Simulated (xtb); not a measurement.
C₅H₅In, singlet, from a rough starting geometry (GFN-xTB shapes and energies of metal compounds can be far from the true ones); GFN2-xTB (xtb).

xtb was given this input:
```
$ xtb mol.xyz --gfn 2 --opt vtight --json

# file mol.xyz
11

In     1.54121290     0.23491378    -1.50085374
C      0.35685331    -1.04544949     0.48889407
C     -0.65246801    -0.81660607    -0.44242575
C     -0.84511200     0.44917304    -0.59604372
C     -0.08085046     1.19207155     0.23531451
C      0.69341240     0.20195465     0.91012783
H      0.74563158    -1.94423239     0.90252024
H     -1.18107757    -1.69514059    -0.94336034
H     -1.71739614     0.87023348    -1.23115242
H     -0.08713269     2.22571326     0.45506013
H      1.40388906     0.43440947     1.72729086
```

Output, abridged:

```
   ID    Z sym.   atoms
    1   49 In     1
    2    6 C      2-6
    3    1 H      7-11

           -------------------------------------------------
          |                Calculation Setup                |
           -------------------------------------------------

           -------------------------------------------------
          |                 G F N 2 - x T B                 |
           -------------------------------------------------

          ...................................................
          :                      SETUP                      :
          :.................................................:
          :  # basis functions                  35          :
          :  # atomic orbitals                  34          :
          :  # shells                           18          :
          :  # electrons                        28          :
          :  max. iterations                   250          :
          :  Hamiltonian                  GFN2-xTB          :
          :  restarted?                      false          :
          :  GBSA solvation                  false          :
          :  PC potential                    false          :
          :  electronic temp.          300.0000000     K    :
          :  accuracy                    1.0000000          :
          :  -> integral cutoff          0.2500000E+02      :
          :  -> integral neglect         0.1000000E-07      :
          :  -> SCF convergence          0.1000000E-05 Eh   :
          :  -> wf. convergence          0.1000000E-03 e    :
          :  Broyden damping             0.4000000          :
          :  net charge                          0          :
          :  unpaired electrons                  0          :
          ...................................................

 iter      E             dE          RMSdq      gap      omega  full diag
   1    -14.7156545 -0.147157E+02  0.375E+00    4.46       0.0  T
   2    -14.7378143 -0.221599E-01  0.298E+00    5.11       1.0  T
   3    -14.7403549 -0.254057E-02  0.159E+00    4.97       1.0  T
   4    -14.7405604 -0.205530E-03  0.646E-01    4.72       1.0  T
   5    -14.7407907 -0.230303E-03  0.314E-01    4.77       1.0  T
   6    -14.7408334 -0.427255E-04  0.117E-01    4.85       1.0  T
   7    -14.7408464 -0.129636E-04  0.178E-02    4.83       1.7  T
   8    -14.7408467 -0.302952E-06  0.995E-03    4.84       3.0  T
   9    -14.7408468 -0.397852E-07  0.400E-03    4.84       7.5  T
  10    -14.7408468 -0.206237E-07  0.104E-03    4.84      29.1  T
  11    -14.7408468 -0.122934E-08  0.147E-04    4.84     205.1  T
  12    -14.7408468 -0.390106E-10  0.135E-04    4.84     222.9  T

   *** convergence criteria satisfied after 12 iterations ***

         :::::::::::::::::::::::::::::::::::::::::::::::::::::
         ::                     SUMMARY                     ::
         :::::::::::::::::::::::::::::::::::::::::::::::::::::
         :: total energy             -14.453689189493 Eh    ::
         :: gradient norm              0.238665153428 Eh/a0 ::
         :: HOMO-LUMO gap              4.837129438423 eV    ::
         ::.................................................::
         :: SCC energy               -14.740842829099 Eh    ::
         :: -> isotropic ES            0.011429674758 Eh    ::
         :: -> anisotropic ES          0.003989474935 Eh    ::
         :: -> anisotropic XC          0.007859439339 Eh    ::
         :: -> dispersion             -0.007742038012 Eh    ::
         :: repulsion energy           0.287153639606 Eh    ::
         :: add. restraining           0.000000000000 Eh    ::
         :: total charge              -0.000000000000 e     ::
         :::::::::::::::::::::::::::::::::::::::::::::::::::::

      -----------------------------------------------------------
     |                   =====================                   |
     |                        A N C O P T                        |
     |                   =====================                   |
     |               Approximate Normal Coordinate               |
     |                Rational Function Optimizer                |
      -----------------------------------------------------------
      -----------------------------------------------------------
     |                   =====================                   |
     |                        A N C O P T                        |
     |                   =====================                   |
     |               Approximate Normal Coordinate               |
     |                Rational Function Optimizer                |
      -----------------------------------------------------------

          ...................................................
          :                      SETUP                      :
          :.................................................:
          :   optimization level         verytight          :
          :   max. optcycles                   220          :
          :   ANC micro-cycles                  20          :
          :   degrees of freedom                27          :
          :.................................................:
          :   RF solver                   davidson          :
          :   write xtbopt.log                true          :
          :   linear?                        false          :
          :   energy convergence         0.1000000E-06 Eh   :
          :   grad. convergence          0.2000000E-03 Eh/α :
          :   maxmium RF displ.          1.0000000          :
          :   Hlow (freq-cutoff)         0.1000000E-01      :
          :   Hmax (freq-cutoff)         5.0000000          :
          :   S6 in model hess.         20.0000000          :
          ...................................................

generating ANC from exact Hessian ...
Using Lindh-Hessian (1995)
 Shifting diagonal of input Hessian by    0.0000000000000000
 Lowest  eigenvalues of input Hessian
[...]
 * total energy  :   -14.4536892 Eh     change       -0.6008172E-10 Eh
 * total energy  :   -14.4762575 Eh     change       -0.2256835E-01 Eh
 * total energy  :   -14.4796835 Eh     change       -0.3425925E-02 Eh
 * total energy  :   -14.4799228 Eh     change       -0.2393546E-03 Eh
 * total energy  :   -14.4799777 Eh     change       -0.5486320E-04 Eh
 * total energy  :   -14.4799827 Eh     change       -0.4977131E-05 Eh
 * total energy  :   -14.4799832 Eh     change       -0.5593753E-06 Eh
 * total energy  :   -14.4799833 Eh     change       -0.4605002E-07 Eh
   *** GEOMETRY OPTIMIZATION CONVERGED AFTER 8 ITERATIONS ***
         :: total energy             -14.479983268430 Eh    ::
[...]
         :: -> isotropic ES            0.011195958426 Eh    ::
         :: -> anisotropic ES          0.004967405431 Eh    ::
         :: -> anisotropic XC          0.008190551500 Eh    ::
         :: -> dispersion             -0.007747917462 Eh    ::
         :: repulsion energy           0.244461687445 Eh    ::
         :: add. restraining           0.000000000000 Eh    ::
         :: total charge              -0.000000000000 e     ::
         :::::::::::::::::::::::::::::::::::::::::::::::::::::

           -------------------------------------------------
          |                Property Printout                |
           -------------------------------------------------

    * Orbital Energies and Occupations

         #    Occupation            Energy/Eh            Energy/eV
      -------------------------------------------------------------
         1        2.0000           -0.6124563             -16.6658
         2        2.0000           -0.5655139             -15.3884
         3        2.0000           -0.5655108             -15.3883
         4        2.0000           -0.5161076             -14.0440
         5        2.0000           -0.5125658             -13.9476
         6        2.0000           -0.5125622             -13.9475
         7        2.0000           -0.4979064             -13.5487
         8        2.0000           -0.4262778             -11.5996
         9        2.0000           -0.4262742             -11.5995
        10        2.0000           -0.4202591             -11.4358
        11        2.0000           -0.4187784             -11.3955
        12        2.0000           -0.4187725             -11.3954
        13        2.0000           -0.3450617              -9.3896
        14        2.0000           -0.3450565              -9.3895 (HOMO)
        15                         -0.1600660              -4.3556 (LUMO)
        16                         -0.1600623              -4.3555
        17                         -0.1371556              -3.7322
        18                         -0.1371528              -3.7321
        19                         -0.0939044              -2.5553
        20                         -0.0091982              -0.2503
        21                         -0.0091958              -0.2502
        22                          0.1511417               4.1128
        23                          0.1554615               4.2303
        24                          0.1554874               4.2310
        25                          0.1687009               4.5906
       ...                                ...                  ...
        34                          0.6599195              17.9573
      -------------------------------------------------------------
                  HL-Gap            0.1849905 Eh            5.0338 eV
             Fermi-level           -0.2525613 Eh           -6.8725 eV

     #   Z          covCN         q      C6AA      α(0)
     1  49 In       2.807     0.328   268.344    30.921
     2   6 C        3.593    -0.079    22.691     6.900
     3   6 C        3.593    -0.079    22.691     6.899
     4   6 C        3.593    -0.079    22.691     6.899
     5   6 C        3.593    -0.079    22.692     6.900
     6   6 C        3.593    -0.079    22.691     6.899
     7   1 H        0.926     0.014     2.832     2.632
     8   1 H        0.926     0.014     2.832     2.632
     9   1 H        0.926     0.014     2.832     2.632
    10   1 H        0.926     0.014     2.832     2.632
    11   1 H        0.926     0.014     2.832     2.632

 Mol. C6AA /au·bohr⁶  :       2336.108047
 Mol. C8AA /au·bohr⁸  :     125533.632646
 Mol. α(0) /au        :         78.576621

Wiberg/Mayer (AO) data.
largest (>0.10) Wiberg bond orders for each atom

 ---------------------------------------------------------------------------
     #   Z sym  total        # sym  WBO       # sym  WBO       # sym  WBO
 ---------------------------------------------------------------------------
     1  49 In   1.231 --     6 C    0.223     3 C    0.223     4 C    0.223
                             5 C    0.223     2 C    0.223
     2   6 C    3.983 --     6 C    1.342     3 C    1.342     7 H    0.951
                             1 In   0.223
     3   6 C    3.983 --     2 C    1.342     4 C    1.342     8 H    0.951
                             1 In   0.223
     4   6 C    3.983 --     5 C    1.342     3 C    1.342     9 H    0.951
                             1 In   0.223
     5   6 C    3.983 --     4 C    1.342     6 C    1.342    10 H    0.951
                             1 In   0.223
     6   6 C    3.983 --     2 C    1.342     5 C    1.342    11 H    0.951
                             1 In   0.223
     7   1 H    1.000 --     2 C    0.951
     8   1 H    1.000 --     3 C    0.951
     9   1 H    1.000 --     4 C    0.951
    10   1 H    1.000 --     5 C    0.951
    11   1 H    1.000 --     6 C    0.951
 ---------------------------------------------------------------------------

Topologies differ in total number of bonds
Writing topology from bond orders to xtbtopo.mol

molecular dipole:
                 x           y           z       tot (Debye)
 q only:        0.994       0.097      -1.019
   full:        0.967       0.095      -0.992       3.529
molecular quadrupole (traceless):
                xx          xy          yy          xz          yz          zz
 q only:        1.391       0.449      -2.907      -4.407      -0.455       1.516
  q+dip:        0.663       0.221      -1.336      -2.027      -0.221       0.672
   full:        0.909       0.298      -1.868      -2.832      -0.300       0.958

optimized geometry written to: xtbopt.xyz

           -------------------------------------------------
          | TOTAL ENERGY              -14.479983268430 Eh   |
          | GRADIENT NORM               0.000066928648 Eh/α |
          | HOMO-LUMO GAP               5.033847883150 eV   |
           -------------------------------------------------
```
